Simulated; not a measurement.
The gradient vanishes at this geometry of SiH5.

```xyz
6

Si     0.0000     0.0000     0.0000
H      1.6090     0.0000     0.0000
H      0.4973     1.5302     0.0000
H     -1.3018     0.9457     0.0000
H     -1.3018    -0.9457     0.0000
H      0.4973    -1.5302     0.0000
```
Charge 0, spin multiplicity 2.

Task: Minimum or saddle, according to Hartree-Fock/def2-TZVP, unrestricted?

Result: Saddle of order 5, 1352i, 1352i, 1220i, 1220i cm⁻¹. Vibrational wavenumbers (cm⁻¹): 1352i, 1352i, 1220i, 1220i, 540i, 658, 658, 1282, 1282, 1542, 1543, 1719. The lowest imaginary mode moves mainly H2, H3, H6. Stepping along it and relaxing lowers the energy by 112.5 kcal/mol: the bonds are kept, in a shape that is five-coordinate with largest angles of 138° and 138° (that point against this one: H–Si 1.47/1.49/1.64 against 1.61 Å; sorted bond angles differing by up to 40°, perhaps another electronic state), and the point group is then Cs (first-order saddle, 1058i cm⁻¹). Further pushes lead 27.2 kcal/mol lower still, to a very flat minimum (lowest mode 8 cm⁻¹; its symmetry is not resolved) (separated H4Si + H (closest contact H···H 4.9 Å), [H].[SiH4]; C1). At the final point <S²> = 0.75. At the first point: <S²> is 1.89 against 0.75 for a pure state, so the energy is that of a mixture of spin states. At the end point: Which piece holds the spin is not read from the run. At the end point: Distances between the pieces and their soft modes are only loosely converged.
